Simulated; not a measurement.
Consider the formal exchange of groups at a Te–H bond: H₂Te + `[SiH3][SiH2]CS` → `[SiH3][SiH2]C[TeH]` + H₂S.

Isolated molecules relaxed with PBE0-D4/def2-TZVP; ΔE leaves out vibrations. CCSD(T)/CBS is the MP2 limit (def2-TZVPP, def2-QZVPP) plus CCSD(T) − MP2 in def2-TZVPP, frozen cores. This one scheme is used for every species. DFT in def2-TZVPP. def2 core potentials past Kr. For Te outer-core shells are correlated without core-valence functions, which leaves a few kJ/mol of doubt a bond. Each species was taken in one conformer, which may not be the lowest.

(1) Is it downhill or uphill in electronic energy at CCSD(T)/CBS, and by how much? (An estimate is asked.)

(2) What do these levels give: r2SCAN-D4, PBE0-D4, ωB97M-V, B2PLYP, HF/CBS(def2), MP2/CBS(def2)? (Estimate.)

Largest T1 diagnostic among the species: 0.012.

Answers

(1) Computed: Downhill: ΔE = -33.3 kJ/mol.

(2) The program gave: r2SCAN-D4 -22.7, PBE0-D4 -23.6, ωB97M-V -24.1, B2PLYP -22.7, HF/CBS(def2) -13.9, MP2/CBS(def2) -39.3 kJ/mol.

The D4 term adds −8.7 kJ/mol with B3LYP and −4.7 kJ/mol with PBE0; it sums over pairs of atoms, weighted by their polarisabilities, and B3LYP, whose exchange is more repulsive, gets the larger term. In def2-TZVPP, CCSD(T) changes the Hartree–Fock value by −15.0 kJ/mol (the triples alone add −2.3 kJ/mol) and MP2 changes it by −20.9 kJ/mol.

B3LYP here is the variant with VWN-RPA as its local correlation; programs differ in this.

Wall times of runs on species here (3 to 12 atoms): B97M-V/def2-TZVPP single point (2 runs), 0.55 to 0.9 s each on 2 threads; CCSD(T)/def2-TZVPP single point (4 runs), 0.3 s to 3.8 min each on 2 to 4 threads. They ran on AMD EPYC 7B13 or Intel Xeon Platinum 8581C (where recorded). Some hosts were shared, and the program was a development build.
